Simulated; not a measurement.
Reaction (formal exchange of groups at the Al–O bond): `C[O][Al]([OH])[SH]` + `C=C1C=C1S` → `C[O][Al]([SH])[SH]` + `C=C1C=C1O`

Calculated with an electronic-structure code (gas phase, PBE0-D4/def2-TZVP geometries, no zero-point term in ΔE). CCSD(T)/CBS adds triple-zeta CCSD(T) − MP2 to the extrapolated MP2 energy (def2 sets, frozen cores). Each species was taken in one conformer, which may not be the lowest.

```tsv
species	CCSD(T)/CBS(def2) energy (Eh)
`C[O][Al]([OH])[SH]`	-831.34985
`C=C1C=C1S`	-552.26686
`C[O][Al]([SH])[SH]`	-1153.93753
`C=C1C=C1O`	-229.65919
```

Problem. Work out ΔE.

Solution. ΔE = (-1153.93753) + (-229.65919) − (-831.34985) − (-552.26686) = 0.01999 Eh = +52.5 kJ/mol.

Largest T1 diagnostic among the species: 0.013.

In def2-TZVPP, CCSD(T) changes the Hartree–Fock value by +6.9 kJ/mol (the triples alone add +0.2 kJ/mol) and MP2 changes it by +15.2 kJ/mol.

Wall-clock times of runs on species here: PBE0-D4/def2-TZVP vibrational analysis (3 runs), 1.9 to 2.9 min each. They ran on 2 to 4 threads of Arm Neoverse V1 or Arm Neoverse V2. Shared hosts; development build.
